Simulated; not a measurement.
Reactions of CH4BClFGa, SMILES `FC[B](Cl)[GaH2]`.

Program: an electronic-structure code. Geometries: PBE0-D4/def2-TZVP. ΔE: electronic, gas phase. CBS: MP2 limit from def2 TZ/QZ plus the TZ coupled-cluster correction, frozen cores. This one scheme is used for every species. Double bonds are as drawn, so ΔE can hold a change between cis and trans. Functionals use def2-TZVPP. For Ga, Se outer-core shells are correlated without core-valence functions, which leaves a few kJ/mol of doubt a bond. Scalar relativity is left out up to krypton. One conformer a species, not always the lowest. Close contacts that the SMILES don't draw, and that count in the energies: H···Ga 2.00 Å in `CB/N=[CH]\[GaH2]`; Ga···O 2.10 Å in `[CH3][Al]([OH])[Se][GaH2]`.

```json
{"reaction": "`FC[B](Cl)[GaH2]` + `C=NBC` → `CB/N=[CH]\\[GaH2]` + `FCBCl`", "ωB97X-V (kJ/mol)": "52", "HF/CBS(def2) (kJ/mol)": "39", "ωB97M-V (kJ/mol)": "52", "PBE0-D4 (kJ/mol)": "61"}
{"reaction": "`FC[B](Cl)[GaH2]` + `C[SiH](O)[SiH3]` → `CB(Cl)CF` + `O[SiH]([SiH3])[GaH2]`", "ωB97X-V (kJ/mol)": "-30", "HF/CBS(def2) (kJ/mol)": "-30", "ωB97M-V (kJ/mol)": "-30", "PBE0-D4 (kJ/mol)": "-37"}
{"reaction": "`FC[B](Cl)[GaH2]` + `C[SiH2]N` → `C[SiH](N)[GaH2]` + `FCBCl`", "ωB97X-V (kJ/mol)": "-11", "HF/CBS(def2) (kJ/mol)": "-10", "ωB97M-V (kJ/mol)": "-11", "PBE0-D4 (kJ/mol)": "-16"}
{"reaction": "`FC[B](Cl)[GaH2]` + `C/C(O)=N\\[SiH3]` → `O/[C]([GaH2])=N/[SiH3]` + `CB(Cl)CF`", "ωB97X-V (kJ/mol)": "-42", "HF/CBS(def2) (kJ/mol)": "-28", "ωB97M-V (kJ/mol)": "-46", "PBE0-D4 (kJ/mol)": "-42"}
{"reaction": "`FC[B](Cl)[GaH2]` + `[F][GaH][O][SiH3]` → `[F][GaH][GaH2]` + `FCB(Cl)O[SiH3]`", "ωB97X-V (kJ/mol)": "-106", "HF/CBS(def2) (kJ/mol)": "-112", "ωB97M-V (kJ/mol)": "-113", "PBE0-D4 (kJ/mol)": "-114"}
{"reaction": "`FC[B](Cl)[GaH2]` + `C#CO` → `C#COCF` + `Cl[BH][GaH2]`", "ωB97X-V (kJ/mol)": "65", "HF/CBS(def2) (kJ/mol)": "50", "ωB97M-V (kJ/mol)": "69", "PBE0-D4 (kJ/mol)": "70"}
{"reaction": "`FC[B](Cl)[GaH2]` + `OBF` → `FBOCF` + `Cl[BH][GaH2]`", "ωB97X-V (kJ/mol)": "65", "HF/CBS(def2) (kJ/mol)": "50", "ωB97M-V (kJ/mol)": "70", "PBE0-D4 (kJ/mol)": "70"}
{"reaction": "`FC[B](Cl)[GaH2]` + CH₃OH → `C[O][GaH2]` + `FCBCl`", "ωB97X-V (kJ/mol)": "-75", "HF/CBS(def2) (kJ/mol)": "-86", "ωB97M-V (kJ/mol)": "-73", "PBE0-D4 (kJ/mol)": "-65"}
{"reaction": "`FC[B](Cl)[GaH2]` + `[CH3][Al]([OH])[SeH]` → `[CH3][Al]([OH])[Se][GaH2]` + `FCBCl`", "ωB97X-V (kJ/mol)": "-157", "HF/CBS(def2) (kJ/mol)": "-163", "ωB97M-V (kJ/mol)": "-160", "PBE0-D4 (kJ/mol)": "-158"}
{"reaction": "`FC[B](Cl)[GaH2]` + `C#C[SiH2]O` → `C#C[SiH2][GaH2]` + `OB(Cl)CF`", "ωB97X-V (kJ/mol)": "-57", "HF/CBS(def2) (kJ/mol)": "-50", "ωB97M-V (kJ/mol)": "-57", "PBE0-D4 (kJ/mol)": "-66"}
```

Task: Give the CCSD(T)/CBS values in the same order. (An estimate is asked.)

Result: Computed: 52, -28, -9, -46, -104, 68, 70, -71, -159, -51 kJ/mol.

Largest T1 diagnostic: 0.015, for `C[O][GaH2]`.

Wall-clock times of runs on species here (5 to 12 atoms): PBE0-D4/def2-TZVPP single point (26 runs), 0.45 to 7 s each on 2 to 4 threads, plus one NVIDIA H100 GPU for one of the runs; B97M-V/def2-TZVPP single point (23 runs), 1.4 to 18 s each on 2 to 4 threads, plus one NVIDIA H100 GPU for one of the runs; PBE0-D4/def2-TZVP relaxation (26 runs), 3.5 s to 2.2 min each on 2 to 4 threads, plus one NVIDIA H100 GPU for 2 of the runs; PBE0-D4/def2-TZVP vibrational analysis (23 runs), 10 s to 5.1 min each on 2 to 4 threads, plus one NVIDIA H100 GPU for 2 of the runs. They ran on various AMD EPYC, Arm Neoverse and Intel Xeon processors (where recorded). Some hosts and some GPUs were shared, and the program was a development build.
